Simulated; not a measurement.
Input (PBE0/def2-SVP):

Input:
```yaml
crystal:
  periodic: [false, false, false]
  atoms:
    - {symbol: O, position_ang: [-1.82107467, -0.25968303, 0.01008893]}
    - {symbol: B, position_ang: [-0.82446593, 0.47714154, -0.51343652]}
    - {symbol: B, position_ang: [0.72059215, 0.06902151, 0.02539091]}
    - {symbol: O, position_ang: [1.88599578, -0.08166887, 0.29493958]}
basis:
  gaussian:
    orbitals: def2-SVP
hamiltonian:
  xc: {name: PBE0}
magnetization: {spin_polarized: true, initial_magnetization: 2}
```

End of the output:

```
integrals: 0.01 GiB planned
542 factors; integrals over basis functions are off by at most 1.1e-3 eV
mean field: 0.17 GiB planned
mean field evaluation 1: about -5428.0921 eV, gradient 3.7e1 eV
mean field evaluation 2: about -5385.9417 eV, gradient 9.9e1 eV
mean field evaluation 4: about -5433.0779 eV, gradient 8.8e0 eV
mean field evaluation 8: about -5433.5559 eV, gradient 6.6e-1 eV
mean field evaluation 16: about -5433.5626 eV, gradient 2.3e-3 eV
mean field -5433.56259510 eV, -199.6797423688 hartree, gradient 3.1e-5 eV, S^2 2.003889; 1 other end points of the search recorded, 0 dependent functions left out
reference -5433.56261591 eV, -199.6797431336 hartree; 14, 12 occupied and 42, 44 virtual orbitals, 542 factors
Total energy: -5433.56261591 eV, -199.6797431336 hartree
```
